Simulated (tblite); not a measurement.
Computed values, GFN2-xTB/tblite, gas phase, harmonic and unscaled. Errors from tens to a few hundred cm⁻¹ against measured bands are possible. Modes of hydrogen on silicon can be 10 to 20 % off. One conformer each. Open shells enter through the occupations alone, without spin polarisation, and single modes of such species can be off by tens of per cent. Thermal functions are those of the rigid rotor and harmonic oscillator, without mixing of conformers.

Question: Order these by their zero-point energy, highest first (kJ/mol).
A. `C(C[C@@H]([O])C=C=C)C` [radical]
B. `[CH2]C1CCC(=O)CC1` [radical]
C. `[H]/[C]=C\[C@@H]1CO[Si@H](Cl)O1` [radical]
D. `C1(=[C][C@@](C)(C1)CO)C` [radical]
E. `C=C[C@H]1CO[Si](Cl)O1` [radical]
F. `C1O[C@H](C[CH]C)C=C1` [radical]
G. `O=C1C=CC[C](F)C1` [radical]

Answer: B (422.1), D (418.8), F (416.3), A (409.3), G (268.3), E (255.0), C (242.2).

```json
{"SMILES": "[CH2]C1CCC(=O)CC1", "atoms": "19", "mass (u)": "111.08", "symmetry number": "1", "modes under 300 cm⁻¹": "4", "ZPE (kJ/mol)": "422.1", "S translation (J/(mol K))": "167.6", "S rotation": "117.1", "S vibration": "83.3", "S spin": "5.8", "S": "373.7", "Cp": "139.6"}
{"SMILES": "CC1=[C][C@](C)(CO)C1", "atoms": "19", "mass (u)": "111.08", "symmetry number": "1", "modes under 300 cm⁻¹": "6", "ZPE (kJ/mol)": "418.8", "S translation (J/(mol K))": "167.6", "S rotation": "118.6", "S vibration": "103.5", "S spin": "5.8", "S": "395.5", "Cp": "149.8"}
{"SMILES": "C[CH]C[C@@H]1C=CCO1", "atoms": "19", "mass (u)": "111.08", "symmetry number": "1", "modes under 300 cm⁻¹": "6", "ZPE (kJ/mol)": "416.3", "S translation (J/(mol K))": "167.6", "S rotation": "118.3", "S vibration": "106.5", "S spin": "5.8", "S": "398.1", "Cp": "142.5"}
{"SMILES": "C=C=C[C@H]([O])CCC", "atoms": "19", "mass (u)": "111.08", "symmetry number": "1", "modes under 300 cm⁻¹": "6", "ZPE (kJ/mol)": "409.3", "S translation (J/(mol K))": "167.6", "S rotation": "119.5", "S vibration": "109.7", "S spin": "5.8", "S": "402.5", "Cp": "152.1"}
{"SMILES": "O=C1C=CC[C](F)C1", "atoms": "14", "mass (u)": "113.04", "symmetry number": "1", "modes under 300 cm⁻¹": "4", "ZPE (kJ/mol)": "268.3", "S translation (J/(mol K))": "167.8", "S rotation": "116.9", "S vibration": "67.9", "S spin": "5.8", "S": "358.4", "Cp": "120.7"}
{"SMILES": "C=C[C@H]1CO[Si](Cl)O1", "atoms": "14", "mass (u)": "148.98", "symmetry number": "1", "modes under 300 cm⁻¹": "6", "ZPE (kJ/mol)": "255.0", "S translation (J/(mol K))": "171.3", "S rotation": "123.0", "S vibration": "103.0", "S spin": "5.8", "S": "403.0", "Cp": "133.7"}
{"SMILES": "[H]/[C]=C\\[C@@H]1CO[Si@H](Cl)O1", "atoms": "14", "mass (u)": "148.98", "symmetry number": "1", "modes under 300 cm⁻¹": "5", "ZPE (kJ/mol)": "242.2", "S translation (J/(mol K))": "171.3", "S rotation": "122.7", "S vibration": "104.0", "S spin": "5.8", "S": "403.7", "Cp": "141.1"}
```

Entropies and Cp are for 298.15 K and 1 bar.

Timing: 7 timed runs behind this (GFN2-xTB harmonic vibrations; inputs of 14 to 19 atoms) took 0.3 to 0.84 s of wall time each (median 0.48 s), on one thread of Arm Neoverse N1 or Arm Neoverse V2. The hosts were shared with other jobs, which can slow a run.
